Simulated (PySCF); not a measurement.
**Basis set benchmark on one molecule**

Molecule: SMILES [BH3-][PH+](C)C, C₂H₁₀BP.

Structure with atom numbers: `[BH3-:1][PH+:2]([CH3:3])[CH3:4]` (H(Xn): hydrogen on atom n).

Geometry PBE0-D3(BJ)/def2-SVP throughout; GIAO in PySCF 2.14, gas phase, one conformer, non-relativistic; equivalent atoms averaged; functional PBE0.

Reference values (measured; O. Kühl, Phosphorus-31 NMR Spectroscopy, Springer 2008, chapter 6 (publisher's sample)): δ(P2) = -30.8 ppm vs 85 % H3PO4. Computed shifts are taken against H3PO4, calculated as an isolated molecule at each level.

Question: How do the basis sets pcSseg-0, cc-pVDZ, aug-cc-pVDZ, IGLO-III, cc-pVTZ perform against the reference? Times are CPU seconds on 1 thread of an Arm Neoverse V1, shared host.

Answer: 
| basis set | functions | P2 | abs. error P | core-s |
| --- | --- | --- | --- | --- |
| pcSseg-0 | 60 | -172.3 | 141.5 | 4 |
| cc-pVDZ | 110 | -41.0 | 10.2 | 7.7 |
| aug-cc-pVDZ | 186 | -55.9 | 25.1 | 15 |
| IGLO-III | 249 | -35.7 | 4.9 | 22 |
| cc-pVTZ | 264 | -49.9 | 19.1 | 25 |

For 31P the closest is IGLO-III (4.9 ppm) and the furthest pcSseg-0 (141.5 ppm). Where a smaller basis beats a larger one, errors probably cancel. One molecule is a small sample, and vibrational and solvent effects are absent from the calculation.

A small basis that lands close on one nucleus may do so by chance; judge by the trend and by all nuclei.
